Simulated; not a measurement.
Reactions of GeH5NO, SMILES `[NH2][GeH2][OH]`.

Program: an electronic-structure code. Geometries: PBE0-D4/def2-TZVP. ΔE: electronic, gas phase. CCSD(T)/CBS adds triple-zeta CCSD(T) − MP2 to the extrapolated MP2 energy (def2 sets, frozen cores). This one scheme is used for every species. Functionals use def2-TZVPP. Open shells (•) are unrestricted, without spin–orbit coupling. For Ge outer-core shells are correlated without core-valence functions, which leaves a few kJ/mol of doubt a bond. Scalar relativity is left out up to krypton. One conformer a species, not always the lowest.

```tsv
reaction	MP2/CBS(def2) (kJ/mol)	PBE0-D4 (kJ/mol)	CCSD/CBS(def2) (kJ/mol)	ωB97M-V (kJ/mol)	CCSD(T)/CBS(def2) (kJ/mol)
`[NH2][GeH2][OH]` + HCl → `[NH2][GeH2][Cl]` + H₂O	-61	-63	-57	-59	-58
`[NH2][GeH2][OH]` + `FCS` → `[NH2][GeH2][S]CF` + H₂O	-33	-33	-25	-26	-29
`[NH2][GeH2][OH]` + `SS` → `[OH][GeH2][S]S` + NH₃	-52	-54	-45	-48	-49
`[NH2][GeH2][OH]` + `C#CC` → `CC#[C][GeH2][NH2]` + H₂O	3	4	8	10	6
`[NH2][GeH2][OH]` + `[NH2][GeH2][NH2]` → `[NH2][GeH2][NH][GeH2][NH2]` + H₂O	-1	4	3	6	0
`[NH2][GeH2][OH]` + `O[SiH3]` → `[OH][GeH2][O][SiH3]` + NH₃	-49	-47	-49	-50	-50
`[NH2][GeH2][OH]` + `F[C](F)F`• → `[NH][GeH2][OH]`• + `FC(F)F`	26	13	5	6	9
```

Largest T1 diagnostic: 0.014, for `F[C](F)F`•.

Wall-clock times of runs on species here: PBE0-D4/def2-TZVP vibrational analysis (14 runs), 0.8 to 89 s each. They ran on 2 to 4 threads of various AMD EPYC and Arm Neoverse processors (where recorded). Some shared hosts; development build.
